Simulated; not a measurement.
Stepwise reaction of `C#C[SiH](OC)OC` with hydrogen chloride, as a gas-phase model of exchange steps in deposition or etching. ΔE in kJ/mol.

Program: an electronic-structure code. Geometries: PBE0-D4/def2-TZVP. ΔE: electronic, gas phase. CBS: MP2 limit from def2 TZ/QZ plus the TZ coupled-cluster correction, frozen cores. This one scheme is used for every species. Functionals use def2-TZVPP. B3LYP here is the variant with VWN-RPA as its local correlation; programs differ in this. One conformer a species, not always the lowest.

| step | reaction | PBE-D4 | B3LYP-D4 | ωB97M-V | CCSD(T)/CBS |
| --- | --- | --- | --- | --- | --- |
| 1 | `C#C[SiH](OC)OC` + HCl → `C#C[SiH](Cl)OC` + CH₃OH | -3.9 | 5.8 | 3.7 | 4.3 |
| 2 | `C#C[SiH](Cl)OC` + HCl → `C#C[SiH](Cl)Cl` + CH₃OH | 7.6 | 17.5 | 15.0 | 15.5 |

**Question.** By hand: ΔE of the 2 steps together at CCSD(T)/CBS.

**Answer.** (4.3) + (15.5) = 19.8 kJ/mol, or 9.9 kJ/mol a step.

In ΔE each step is higher than the one before. PBE-D4 differs from CCSD(T)/CBS by -8.2 to -7.9 kJ/mol a step. Isolated molecules leave out the surface, adducts and barriers. Largest T1 diagnostic: 0.012.

Wall times of runs on species here: PBE0-D4/def2-TZVP vibrational analysis (4 runs), 1.5 s to 4.8 min each. They ran on 2 to 4 threads (processor not recorded). Development build of the program.
